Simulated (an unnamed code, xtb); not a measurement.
PBE against PBE0 for C2H9NSi2, multiplicity 1. Each level is taken at its own relaxed geometries (xtb for GFN2-xTB; the unnamed code for the rest; where no basis is named, def2-TZVP; DFT functionals carry a dispersion term only where D3 is named).

The structure compared is the lowest at PBE0 among those that both levels reach and that pass the checks made (modes over 15 cm⁻¹, clear bonding, no singlet with degenerate open orbitals and, where defined, T1 under 0.022 for singlets or 0.03 for open shells and <S²> within 0.1 of the pure value). Its geometry at PBE:

```xyz
14

C     -2.2186     0.2814     0.0361
N      1.4717     1.0054     0.2392
Si     2.5952    -0.3337     0.2069
Si     0.5249    -0.1531    -0.6610
C     -1.0936    -0.7650     0.0894
H     -3.1568    -0.1151     0.4534
H     -2.4261     0.5993    -0.9970
H     -1.9571     1.1814     0.6126
H      1.4557     1.9832     0.5095
H      2.9323    -0.9596     1.5272
H      3.8627    -0.1466    -0.5717
H      0.2985     0.1752    -2.1107
H     -0.8990    -1.0781     1.1272
H     -1.3896    -1.6747    -0.4612
```
Charge 0, spin multiplicity 1.

```csv
quantity,GFN2-xTB,PBE,PBE0
C[SiH2]NC=[SiH2] (C1) above CC[Si@H]1N[SiH2]1 (C1) (kcal/mol),-,23.7,[?]
CN1[SiH2][C@H]1[SiH3] (C1) above CC[Si@H]1N[SiH2]1 (C1) (kcal/mol),1.0,38.6,[?]
C[SiH2]/C=N/[SiH3] (C1) above CC[Si@H]1N[SiH2]1 (C1) (kcal/mol),-7.4,15.6,[?]
"formed Si–Si, Si–H (bonds: 4 C–H, 1 C–N, 3 C–Si, 2 H–N, 4 H–Si, 1 Si–Si) (C1) above CC[Si@H]1N[SiH2]1 (C1) (kcal/mol)",-,36.7,[?]
CC/[SiH]=[SiH]/N (C1) above CC[Si@H]1N[SiH2]1 (C1) (kcal/mol),-,16.9,[?]
N[C@@H]1C[SiH2][SiH2]1 (C1) above CC[Si@H]1N[SiH2]1 (C1) (kcal/mol),15.7,23.7,[?]
mean C–C bond (Å),1.525,1.537,[?]
mean C–H bond (Å),1.090,1.101,[?]
mean C–Si bond (Å),1.907,1.886,1.873
mean N–H bond (Å),1.009,1.015,1.005
mean N–Si bond (Å),1.746,1.747,1.733
mean Si–H bond (Å),1.467,1.501,1.490
```

Problem. Estimate the withheld PBE0 values from the levels shown.

Solution. 
- C[SiH2]NC=[SiH2] (C1) above CC[Si@H]1N[SiH2]1 (C1) (kcal/mol), PBE0: 27.9
- CN1[SiH2][C@H]1[SiH3] (C1) above CC[Si@H]1N[SiH2]1 (C1) (kcal/mol), PBE0: 39.7
- C[SiH2]/C=N/[SiH3] (C1) above CC[Si@H]1N[SiH2]1 (C1) (kcal/mol), PBE0: 17.2
- formed Si–Si, Si–H (bonds: 4 C–H, 1 C–N, 3 C–Si, 2 H–N, 4 H–Si, 1 Si–Si) (C1) above CC[Si@H]1N[SiH2]1 (C1) (kcal/mol), PBE0: 38.9
- CC/[SiH]=[SiH]/N (C1) above CC[Si@H]1N[SiH2]1 (C1) (kcal/mol), PBE0: 20.7
- N[C@@H]1C[SiH2][SiH2]1 (C1) above CC[Si@H]1N[SiH2]1 (C1) (kcal/mol), PBE0: 24.0
- mean C–C bond (Å), PBE0: 1.528
- mean C–H bond (Å), PBE0: 1.094

PBE − PBE0: C[SiH2]NC=[SiH2] (C1) above CC[Si@H]1N[SiH2]1 (C1) (kcal/mol) -4.2; CN1[SiH2][C@H]1[SiH3] (C1) above CC[Si@H]1N[SiH2]1 (C1) (kcal/mol) -1.1; C[SiH2]/C=N/[SiH3] (C1) above CC[Si@H]1N[SiH2]1 (C1) (kcal/mol) -1.6; formed Si–Si, Si–H (bonds: 4 C–H, 1 C–N, 3 C–Si, 2 H–N, 4 H–Si, 1 Si–Si) (C1) above CC[Si@H]1N[SiH2]1 (C1) (kcal/mol) -2.2; CC/[SiH]=[SiH]/N (C1) above CC[Si@H]1N[SiH2]1 (C1) (kcal/mol) -3.8; N[C@@H]1C[SiH2][SiH2]1 (C1) above CC[Si@H]1N[SiH2]1 (C1) (kcal/mol) -0.3; mean C–C bond (Å) +0.009; mean C–H bond (Å) +0.007; mean C–Si bond (Å) +0.013; mean N–H bond (Å) +0.009; mean N–Si bond (Å) +0.015; mean Si–H bond (Å) +0.011.

A dash: that level gave no like point that passes the checks.

Energy differences are electronic, without zero-point terms. The ab initio and DFT runs are restricted. Only some starts were tried; other isomers or loose complexes may lie lower. 

PBE0 is itself an approximate functional, so these are differences between two approximations. Differences are taken before rounding.
Bonds are judged by distance (1.2 times the sum of covalent radii, 1.32 for bridging hydrogen, 1.5 where pieces are held stiffly; atoms across a flat four-ring of two O, N, S or halogen bridges, and doubly bridged s-block atoms, are not joined).
